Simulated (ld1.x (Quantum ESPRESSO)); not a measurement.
Cutoff test, Md (Z = 101), TM

ld1.x (Quantum ESPRESSO) 7.5 input, shortened:

```
&input
   title='Md', zed=101., rel=1, dft='PBE', iswitch=3,
   config='[Rn] 5f13 6d0 7s2 7p0'
 /
 &inputp
   pseudotype=2, tm=.true., lloc=-2, rcloc=2.20,
   nlcc=.false.
 /
4
6S  1  0   2.00   0.00  1.55  1.55  0.0
6P  2  1   6.00   0.00  2.75  2.75  0.0
5D  3  2  10.00   0.00  1.25  1.25  0.0
5F  4  3  13.00   0.00  1.15  1.15  0.0
 &test
   configts(1)='5d10 5f13 6s2 6p6 6d0 7s2 7p0'
 /
```

Occupied shells without a wave of their own: 7s. They enter only through the test configuration that unscreens the potential.

The pseudo-atom Hamiltonian at the reference potential is diagonalised in spherical Bessel functions j_l(qr) that vanish at 20 bohr, with q² up to the cutoff. All-electron valence levels (Ry): 6s -4.5578, 7s -0.3003, 6p -1.8563, 7p -0.0595, 5d -10.3999, 6d -0.0271, 5f -0.3958.

Question: How do the lowest levels (Ry) of each channel move with the cutoff, and are there ghosts?

Answer:

```csv
cutoff (Ry),s #1,s #2,s #3,p #1,p #2,d #1,d #2,f #1,Σ f·Δε (mRy)
8,-4.1011,-0.3139,-0.0008,-1.7648,-0.0548,-0.0484,0.0616,0.1000,111439.5
25,-4.5001,-0.3209,-0.0018,-1.8562,-0.0609,-1.6931,0.0346,0.1000,93632.2
50,-4.5425,-0.3216,-0.0018,-1.8563,-0.0609,-8.1490,0.0239,0.1000,28986.2
100,-4.5570,-0.3218,-0.0018,-1.8563,-0.0609,-10.3646,0.0224,-0.1047,4139.5
180,-4.5578,-0.3218,-0.0018,-1.8563,-0.0609,-10.3994,0.0224,-0.3945,22.8
400,-4.5579,-0.3218,-0.0018,-1.8563,-0.0609,-10.3999,0.0224,-0.3958,0.0
```

Result: no extra level below or beside the all-electron valence levels (s, p, d, f tested); 10 mRy is reached at 200 Ry and 1 mRy at 300 Ry.

The potential misses its own reference levels by up to 0.3 eV. Its largest configuration-test error is -2731 meV.

The calculation behind this took 2.4 s of wall time on one thread (processor not recorded).
